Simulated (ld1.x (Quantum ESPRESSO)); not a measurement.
## Scattering properties, PAW potential for Ag

| Quantity | Value |
| --- | --- |
| Element | Ag (Z = 47) |
| Generator | ld1.x (Quantum ESPRESSO) 7.5 |
| Type | PAW |
| Functional | BLYP |
| Relativity | fully relativistic |
| Frozen core | [Ar] 3d10 |
| Valence charge | 19 |
| Reference configuration | 4s2 4p6 4d10 5s0 5p0 (charge +1) |
| Partial waves | 4s (bound): rcut 1.30, rcutus 1.45 bohr; 5s (bound, empty): rcut 1.30, rcutus 1.45 bohr; 4p (bound): rcut 1.40, rcutus 1.55 bohr; 5p (bound, empty): rcut 1.40, rcutus 1.55 bohr; 4d (bound): rcut 1.00, rcutus 1.20 bohr; 4d channel at -0.35 Ry: rcut 1.00, rcutus 1.20 bohr |
| Local potential | all-electron potential smoothed inside 1.25 bohr (lloc = -1) |
| Core correction | Bessel-smoothed model core, default radius (core density twice the valence density) |
| Augmentation charge | BESSEL, radius 1.15 bohr |

Open shells are filled in proportion to 2j + 1 (rel_dist='average').

The phase is arctan(r·u′/u) with u = r·R(r), unwrapped; energies in Ry, scanned from -10 to 5 Ry. A pole is an energy at which the radial function vanishes at the test radius. The pseudo phase is shifted by a multiple of π to meet the all-electron one at the reference energy, and phase errors are pseudo minus all-electron; the curves can meet again beyond the range given. Levels narrower than the energy grid can be missing from the lists of poles.

For each channel, where are the poles, and over which energies does the pseudopotential scatter like the atom?

| channel | radius (bohr) | reference energy (Ry) | poles, all-electron | poles, pseudo | unbroken range about the reference energy with phases within 0.05 rad | phase error 1 Ry above the reference energy (rad) |
| --- | --- | --- | --- | --- | --- | --- |
| s | 1.70 | -0.84 | -7.14 | -7.14 | the whole range | +0.000 |
| p1/2 | 1.70 | -0.49 | -4.49 | -4.49 | the whole range | -0.000 |
| p3/2 | 1.70 | -0.47 | -4.01 | -4.01 | the whole range | -0.000 |
| d3/2 | 1.70 | -1.17 | 0.50 | 0.50 | the whole range | +0.000 |
| d5/2 | 1.70 | -1.13 | 0.59 | 0.59 | the whole range | -0.000 |

The ghost test of this file was not conclusive.

Phases in the d3/2 channel:

```tsv
E (Ry)	all-electron	pseudo
-10.00	1.373	1.373
-9.52	1.367	1.367
-9.04	1.361	1.361
-8.56	1.353	1.353
-8.08	1.345	1.345
-7.60	1.336	1.336
-7.12	1.326	1.326
-6.64	1.314	1.314
-6.16	1.300	1.300
-5.68	1.284	1.284
-5.20	1.264	1.264
-4.72	1.238	1.238
-4.24	1.205	1.205
-3.76	1.159	1.159
-3.28	1.090	1.090
-2.80	0.976	0.976
-2.32	0.753	0.753
-1.84	0.229	0.229
-1.36	-0.647	-0.647
-0.88	-1.164	-1.164
-0.40	-1.387	-1.387
0.08	-1.504	-1.504
0.56	-1.579	-1.579
1.04	-1.632	-1.632
1.52	-1.676	-1.676
2.00	-1.714	-1.714
2.48	-1.750	-1.750
2.96	-1.787	-1.788
3.44	-1.827	-1.828
3.92	-1.873	-1.874
4.40	-1.928	-1.930
4.88	-1.998	-2.003
```

Time and hardware: the calculation behind this needed 3.1 s on one thread (processor not recorded).
